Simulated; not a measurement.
A search over several starts for the lowest SCF solution of SiHMe2Cl (C2H7ClSi) at the given spin, in a small basis.

```yaml
crystal:
  periodic: [false, false, false]
  atoms:
    - {symbol: Si, position_ang: [-0.264204, -0.449531, 0.449352]}
    - {symbol: H, position_ang: [-0.298186, -0.513051, 1.939969]}
    - {symbol: C, position_ang: [1.495263, -0.513069, -0.173369]}
    - {symbol: H, position_ang: [1.998618, -1.436448, 0.152713]}
    - {symbol: H, position_ang: [2.071350, 0.345767, 0.209963]}
    - {symbol: H, position_ang: [1.520100, -0.480632, -1.274370]}
    - {symbol: C, position_ang: [-1.173164, 1.060729, -0.167357]}
    - {symbol: H, position_ang: [-2.217899, 1.065567, 0.180133]}
    - {symbol: H, position_ang: [-1.178891, 1.088311, -1.268712]}
    - {symbol: H, position_ang: [-0.685580, 1.980122, 0.197909]}
    - {symbol: Cl, position_ang: [-1.267398, -2.147753, -0.246221]}
basis:
  gaussian: {orbitals: def2-SVP, initial_orbitals: start.molden}
hamiltonian: {xc: pbe0, dispersion: d4}
output: {orbitals: {seedname: orbitals}}
```

The file start.molden holds the orbitals of an earlier run on this structure, at another level or in another basis.

```sh
$ dft run in.yaml --threads 4 --pin off --events-out ev --progress --plain --max-ram 3916MiB
```

Output, abridged:

```
Functional definition: PBE0
1131 factors; their error is unknown
mean field evaluation 1: about -22572.3707 eV, gradient 3.6e0 eV
mean field evaluation 2: about -22572.3925 eV, gradient 2.0e-2 eV
mean field evaluation 4: about -22572.4839 eV, gradient 4.8e-5 eV
mean field evaluation 8: about -22572.3568 eV, gradient 3.5e0 eV
mean field evaluation 16: about -22572.4839 eV, gradient 1.6e-3 eV
mean field -22572.48394034 eV, -829.5234846283 hartree, gradient 5.8e-5 eV, S^2 0.000000; 1 other end points of the search recorded, 0 dependent functions left out
reference -22572.48396681 eV, -829.5234856011 hartree; 25, 25 occupied and 74, 74 virtual orbitals, 1131 factors
Total energy: -22572.67969178 eV, -829.5306783612 hartree
```

Run time 1 s (4 threads of Arm Neoverse V2 on a shared host).
